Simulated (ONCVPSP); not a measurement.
# Scattering properties, ONCV potential for Pr

ONCVPSP 4.0.1 input, shortened (lines: element, Z, core and valence counts, functional; n l f; lmax; l rc ep ncon nbas qcut; lloc lpopt rc5 dvloc0; l nproj debl; icmod fcfact rcfact), PBE, scalar-relativistic:

```
  Pr 59.00    9    5        4      upf
    1    0    2.00
    2    0    2.00
    2    1    6.00
    3    0    2.00
    3    1    6.00
    3    2   10.00
    4    0    2.00
    4    1    6.00
    4    2   10.00
    4    3    3.00
    5    0    2.00
    5    1    6.00
    6    0    1.75
    6    1    0.25
    3
    0    2.95    0.00    4    8    3.60
    1    2.75    0.00    4    8    5.40
    2    2.40    0.16    3    8    4.60
    3    0.85    0.00    4    9   11.90
    4    4    0.55    6.00
    0    2    3.20
    1    3    1.70
    2    2    2.10
    3    2    2.00
    0    0.00    0.00
```

In the d channel the program set the typed energies aside and used 0.050, 2.150 Ha.

The phase is arctan(r·R′/R) of the radial function R(r), unwrapped; energies in Ha, scanned from -3 to 5 Ha. A pole is an energy at which the radial function vanishes at the test radius. The pseudo phase is shifted by a multiple of π to meet the all-electron one at the reference energy, and phase errors are pseudo minus all-electron; the curves can meet again beyond the range given. Levels narrower than the energy grid can be missing from the lists of poles. Where the grid stepped over a known ghost or core level, its pole and its step of π were put in at the level’s energy.

| channel | radius (bohr) | reference energy (Ha) | poles, all-electron | poles, pseudo | unbroken range about the reference energy with phases within 0.05 rad | phase error 1 Ha above the reference energy (rad) |
| --- | --- | --- | --- | --- | --- | --- |
| s | 3.00 | -0.13 | -1.40, 1.40 | -1.40, 0.75, 1.57 | below 0.7 | -3.006 |
| p | 2.79 | -0.05 | -0.62, 2.58 | -0.62, 2.58 | below 4.5 | +0.000 |
| d | 2.43 | 0.05 | 0.92 | -0.47, 0.92 | above -0.4 | +0.000 |
| f | 0.87 | -0.06 | 4.71 | 4.71 | the whole range | +0.000 |

Note: ghosts flagged at negative energy: s at -483.7 eV, p at -209.2 eV, d at -12.9 eV (a further GHOST(-) flag falls on a real empty level of the atom); GHOST(+) flagged for s at 21.9 eV. A true bound ghost makes a file unfit for plane-wave use.

Phases in the s channel:

```json
{"E (Ha)": "-2.98", "all-electron": "1.393", "pseudo": "1.393"}
{"E (Ha)": "-2.76", "all-electron": "1.382", "pseudo": "1.382"}
{"E (Ha)": "-2.54", "all-electron": "1.368", "pseudo": "1.368"}
{"E (Ha)": "-2.32", "all-electron": "1.351", "pseudo": "1.351"}
{"E (Ha)": "-2.10", "all-electron": "1.326", "pseudo": "1.326"}
{"E (Ha)": "-1.88", "all-electron": "1.285", "pseudo": "1.285"}
{"E (Ha)": "-1.66", "all-electron": "1.171", "pseudo": "1.171"}
{"E (Ha)": "-1.44", "all-electron": "-1.423", "pseudo": "-1.423"}
{"E (Ha)": "-1.22", "all-electron": "-1.771", "pseudo": "-1.771"}
{"E (Ha)": "-1.00", "all-electron": "-1.859", "pseudo": "-1.860"}
{"E (Ha)": "-0.78", "all-electron": "-1.948", "pseudo": "-1.949"}
{"E (Ha)": "-0.56", "all-electron": "-2.084", "pseudo": "-2.085"}
{"E (Ha)": "-0.34", "all-electron": "-2.355", "pseudo": "-2.356"}
{"E (Ha)": "-0.12", "all-electron": "-3.003", "pseudo": "-3.003"}
{"E (Ha)": "0.10", "all-electron": "-3.865", "pseudo": "-3.868"}
{"E (Ha)": "0.32", "all-electron": "-4.281", "pseudo": "-4.290"}
{"E (Ha)": "0.54", "all-electron": "-4.464", "pseudo": "-4.486"}
{"E (Ha)": "0.76", "all-electron": "-4.564", "pseudo": "-4.734"}
{"E (Ha)": "0.98", "all-electron": "-4.628", "pseudo": "-7.715"}
{"E (Ha)": "1.20", "all-electron": "-4.676", "pseudo": "-7.785"}
{"E (Ha)": "1.42", "all-electron": "-4.716", "pseudo": "-7.829"}
{"E (Ha)": "1.64", "all-electron": "-4.752", "pseudo": "-7.864"}
{"E (Ha)": "1.86", "all-electron": "-4.789", "pseudo": "-7.897"}
{"E (Ha)": "2.08", "all-electron": "-4.832", "pseudo": "-7.930"}
{"E (Ha)": "2.30", "all-electron": "-4.888", "pseudo": "-7.969"}
{"E (Ha)": "2.52", "all-electron": "-4.976", "pseudo": "-8.018"}
{"E (Ha)": "2.74", "all-electron": "-5.153", "pseudo": "-8.094"}
{"E (Ha)": "2.96", "all-electron": "-5.674", "pseudo": "-8.233"}
{"E (Ha)": "3.18", "all-electron": "-6.881", "pseudo": "-8.599"}
{"E (Ha)": "3.40", "all-electron": "-7.409", "pseudo": "-9.705"}
{"E (Ha)": "3.62", "all-electron": "-7.586", "pseudo": "-10.461"}
{"E (Ha)": "3.84", "all-electron": "-7.670", "pseudo": "-10.692"}
{"E (Ha)": "4.06", "all-electron": "-7.721", "pseudo": "-10.794"}
{"E (Ha)": "4.28", "all-electron": "-7.756", "pseudo": "-10.852"}
{"E (Ha)": "4.50", "all-electron": "-7.782", "pseudo": "-10.890"}
{"E (Ha)": "4.72", "all-electron": "-7.803", "pseudo": "-10.918"}
{"E (Ha)": "4.94", "all-electron": "-7.821", "pseudo": "-10.941"}
```

Cost: the ONCVPSP run behind this took 6 s of wall time on one thread (processor not recorded).
